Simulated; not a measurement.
CH2N (SMILES C#[NH+]), charge +1, singlet, at a GFN2-xTB geometry; the program with HF/cc-pVDZ.

A correct input:

Here is a job for the program.
Input:
```yaml
crystal:
  periodic: [false, false, false]
  atoms:
    - {symbol: C, position_ang: [-0.00000000, -0.00000000, -0.60033820]}
    - {symbol: N, position_ang: [0.00000000, 0.00000000, 0.53266727]}
    - {symbol: H, position_ang: [-0.00000000, -0.00000000, -1.67488159]}
    - {symbol: H, position_ang: [0.00000000, 0.00000000, 1.54823991]}
basis:
  gaussian:
    orbitals: cc-pVDZ
hamiltonian:
  xc: hf
total_charge: 1
```

It converges to -93.16831 Eh.

Edit:
```diff
   xc: hf
-total_charge: 1
+total_charge: 1.5
```

Problem. What happens when this is run?

Solution. The charge isn't a whole number. The program stops before any SCF cycle: `Error: invalid value for 'total_charge': a molecule in open space takes a whole number`.

Edit:
Input:
```diff
   gaussian:
-    orbitals: cc-pVDZ
+    orbitals_basis: cc-pVDZ
 hamiltonian:
```

Problem. Predict the outcome of the edited job.

Solution. A key is misspelt. The program stops before any SCF cycle: `Error: YAML parse error: error: line 10 column 5: unknown field 'orbitals_basis', expected one of orbitals, fitting, final_grid, nuclear_model, ghost_atoms, point_charges, symmetry_tolerance_ang, pivot_positions_ang, initial_orbitals, maximum_overlap, occupati`.

Edit:
```diff
 total_charge: 1
+magnetization: {spin_polarized: true, initial_magnetization: 2}
```

Problem. What happens when this is run?

Solution. 2 unpaired electrons were typed, another state of the same parity. The run ends without an error, but with the wrong result: -92.94562 Eh against -93.16831 Eh for the correct input (139.7 kcal/mol). Signs: <S^2> 2.02 in place of 0.00.

Edit:
```diff
 crystal:
-  periodic: [false, false, false]
   atoms:
```

Problem. Predict the outcome of the edited job.

Solution. periodic was left out. The program stops before any SCF cycle: `Error: YAML parse error: error: line 2 column 3: crystal: missing field 'lattice' (a structure is typed as 'lattice' and 'atoms', a molecule's as 'atoms' in Å alone, or read from a run's directory, 'checkpoint')`.
